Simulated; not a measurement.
Values are calculated unless marked as measured or tabulated.
Neutral americium, [Rn] 5f7 7s2. Level of theory: non-relativistic Kohn-Sham, r2SCAN, spin-polarised, spherical densities, point nucleus; meta-GGA in the generalised Kohn-Sham scheme (a radial shooting solver on a logarithmic mesh with Libxc functionals). Every spin shell is full or empty, so the densities are truly spherical. Functionals are evaluated on that one density, not self-consistently. Rank these exchange functionals by their error against the exact value of the orbitals, and give that value: LDA, PBE, PW91, PW86, OPTX, WC, AM05, APBE, revTPSS, SCAN, MS2, Tao-Mo.

Answer. Exact: -454.834 hartree. From best to worst, with 100 (|E| - |E exact|)/|E exact| (equal figures are ties): SCAN +0.01, PW91 +0.04, APBE +0.21, PBE -0.34, PW86 -0.45, WC -0.58, MS2 -0.67, Tao-Mo -0.83, revTPSS -0.89, OPTX +2.09, AM05 -3.36, LDA -3.52.

Run time: the run behind this needed 0.95 s (wall time) on one thread (processor not recorded).
